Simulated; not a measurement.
Reactions of `CC1CCOCO1`.

Gas-phase electronic energies from the program, PBE0-D4/def2-TZVP geometries. CBS: MP2 limit from def2 TZ/QZ plus the TZ coupled-cluster correction, frozen cores. This one scheme is used for every species, atoms too. DFT in def2-TZVPP. B3LYP here is the variant with VWN-RPA as its local correlation; programs differ in this. Open shells (•) are unrestricted, without spin–orbit coupling. Spin–orbit coupling would lower the free atoms: a little for C, O. def2 core potentials past Kr. For Sn outer-core shells are correlated without core-valence functions, so the limit isn't a true one: a few kJ/mol of doubt a bond, and 10 to 20 or more in all where bonds break to atoms. Scalar relativity is left out up to krypton. Each species was taken in one conformer, which may not be the lowest.

```csv
reaction,ωB97M-V (eV),B2PLYP (eV),ωB97X-V (eV),B3LYP-D4 (eV)
`CC1CCOCO1` → `CCC(C)C(=O)O`,-1.16,-1.24,-1.08,-1.22
`CC1CCOCO1` → `CCOC(=O)CC`,-0.83,-0.97,-0.78,-0.95
`CC1CCOCO1` + H₂ → `C1COCOC1` + CH₄,-0.52,-0.59,-0.52,-0.56
`CC1CCOCO1` → `CCCC(=O)OC`,-0.71,-0.84,-0.66,-0.82
`CC1CCOCO1` → `C1COCOC1` + `[CH2]` (triplet),4.73,4.59,4.81,4.61
`CC1CCOCO1` + `[NH2][Sn][SH]` → `C[S][Sn][NH2]` + `C1COCOC1`,0.43,0.40,0.43,0.37
`CC1CCOCO1` → `CC(=O)OC(C)C`,-0.97,-1.10,-0.92,-1.09
`CC1CCOCO1` → 5 C• + 10 H• + 2 O•,72.21,71.20,72.18,71.87
`CC1CCOCO1` + `C[O][Zn][OH]` → `C[O][Zn][O]C` + `C1COCOC1`,0.87,0.81,0.83,0.79
```

Problem. Give the CCSD(T)/CBS values in the same order. (An estimate is asked.)

Solution. The program gave: -1.15, -0.79, -0.50, -0.67, 4.72, 0.42, -0.94, 71.97, 0.91 eV.

Largest T1 diagnostic: 0.017, for `C[O][Zn][OH]`.

Wall-clock times of runs on species here (2 to 17 atoms): PBE0-D4/def2-TZVPP single point (13 runs), 0.05 to 8.5 s each on 2 to 4 threads, plus one NVIDIA H100 GPU for 6 of the runs; PBE0-D4/def2-TZVP vibrational analysis (7 runs), 0.15 s to 3 min each on 2 to 4 threads. They ran on various AMD EPYC and Arm Neoverse processors (where recorded). Some hosts and some GPUs were shared, and the program was a development build.
